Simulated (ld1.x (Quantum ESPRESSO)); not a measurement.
# Zn (Z = 30) ultrasoft: all-electron and pseudo phase curves

* Element: Zn (Z = 30)
* Generator: ld1.x (Quantum ESPRESSO) 7.5
* Type: ultrasoft
* Functional: PBE
* Relativity: non-relativistic
* Frozen core: [Ar]
* Valence charge: 12
* Reference configuration: 3d10 4s0.5 4p0 (charge +1.5)
* Partial waves: 4s (bound): rcut 1.35, rcutus 1.75 bohr; 4s channel at 2.75 Ry: rcut 1.35, rcutus 1.75 bohr; 4p (bound, empty): rcut 2.25, rcutus 2.65 bohr; 4p channel at 4.35 Ry: rcut 2.25, rcutus 2.65 bohr; 3d (bound): rcut 1.55, rcutus 1.65 bohr; 3d channel at 0.2 Ry: rcut 1.55, rcutus 1.65 bohr
* Local potential: all-electron potential smoothed inside 2.40 bohr (lloc = -1)
* Core correction: none
* Augmentation charge: PSQ, radius 1.10 bohr

The phase is arctan(r·u′/u) with u = r·R(r), unwrapped; energies in Ry, scanned from -4 to 5 Ry. A pole is an energy at which the radial function vanishes at the test radius. The pseudo phase is shifted by a multiple of π to meet the all-electron one at the reference energy, and phase errors are pseudo minus all-electron; the curves can meet again beyond the range given. Levels narrower than the energy grid can be missing from the lists of poles.

Q: For each channel, where are the poles, and over which energies does the pseudopotential scatter like the atom?

A:

```
channel  radius (bohr)  reference energy (Ry)  poles, all-electron  poles, pseudo  unbroken range about the reference energy with phases within 0.05 rad  phase error 1 Ry above the reference energy (rad)
      s           2.91                  -1.33                -0.57   -0.59, -0.37                                                             below -0.4                                             -3.126
      p           2.91                  -0.85                 0.32           0.31                                                              below 2.7                                             -0.002
      d           2.91                  -1.87          -1.84, 2.00    -1.84, 2.02                                                              below 4.0                                             +0.000
```

Note: ghost state, extra bound levels that the all-electron valence spectrum of the same l lacks: s at -5.2 eV. A true bound ghost makes a file unfit for plane-wave use.

Phases in the s channel:

| E (Ry) | all-electron | pseudo |
| --- | --- | --- |
| -4.00 | 1.351 | 1.350 |
| -3.52 | 1.323 | 1.323 |
| -3.04 | 1.281 | 1.281 |
| -2.56 | 1.206 | 1.206 |
| -2.08 | 1.023 | 1.022 |
| -1.60 | 0.083 | 0.082 |
| -1.12 | -1.291 | -1.292 |
| -0.64 | -1.551 | -1.554 |
| -0.16 | -1.662 | -4.798 |
| 0.32 | -1.748 | -4.887 |
| 0.80 | -1.850 | -4.989 |
| 1.28 | -2.031 | -5.170 |
| 1.76 | -2.536 | -5.673 |
| 2.24 | -3.748 | -6.888 |
| 2.72 | -4.303 | -7.444 |
| 3.20 | -4.487 | -7.628 |
| 3.68 | -4.576 | -7.718 |
| 4.16 | -4.631 | -7.772 |
| 4.64 | -4.669 | -7.810 |

The run behind this took 0.85 s of wall time on one thread (processor not recorded).
